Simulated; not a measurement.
H-ended Si nanodots with P on the central site: computed trends

4 gas-phase species were relaxed and their properties computed with PBE-D3(BJ)/def2-SVP. The same level gave the geometry.

Orbital energies are measured against the vacuum level. The ionisation energy is E(N − 1) − E(N) at the parent's geometry. The electron affinity is E(N) − E(N + 1) at the parent's geometry.

A: PSi16H36 nanodot (central Si replaced) (53 atoms, charge 0, multiplicity 2)
B: PSi28H36 nanodot (central Si replaced) (65 atoms, charge 0, multiplicity 2)
C: PSi34H36 nanodot (central Si replaced) (71 atoms, charge 0, multiplicity 2)
D: PSi58H60 nanodot (central Si replaced) (119 atoms, charge 0, multiplicity 2)

```json
[
 {"species": "A", "highest occupied spin orbital (eV)": "-4.17", "vertical ionisation energy (Delta-SCF) (eV)": "5.86", "vertical electron affinity (Delta-SCF) (eV)": "2.03", "dipole moment (D)": "2.13"},
 {"species": "B", "highest occupied spin orbital (eV)": "-3.64", "vertical ionisation energy (Delta-SCF) (eV)": "5.12", "vertical electron affinity (Delta-SCF) (eV)": "1.84", "dipole moment (D)": "0.42"},
 {"species": "C", "highest occupied spin orbital (eV)": "-3.55", "vertical ionisation energy (Delta-SCF) (eV)": "4.96", "vertical electron affinity (Delta-SCF) (eV)": "1.86", "dipole moment (D)": "0.51"},
 {"species": "D", "highest occupied spin orbital (eV)": "-3.30", "vertical ionisation energy (Delta-SCF) (eV)": "4.40", "vertical electron affinity (Delta-SCF) (eV)": "2.05", "dipole moment (D)": "0.14"}
]
```

The highest occupied spin orbital runs from -4.17 eV (A) to -3.30 eV (D), a spread of 0.87 eV. The vertical ionisation energy (Delta-SCF) runs from 4.40 eV (D) to 5.86 eV (A), a spread of 1.46 eV. The vertical electron affinity (Delta-SCF) runs from 1.84 eV (B) to 2.05 eV (D), a spread of 0.21 eV. The dipole moment runs from 0.14 D (D) to 2.13 D (A), a spread of 1.99 D.

Limits: lone species in the gas phase, one start for each with no search for lower structures at the DFT level, no frequency check at the DFT level, no zero-point, thermal or spin–orbit terms unless named. A film or a solvent narrows the gap between ionisation and affinity. Members left out of the table because their bonds changed, their electronic state was unstable or doubtful, or their runs didn't finish: 1.

Codes: unnamed code.
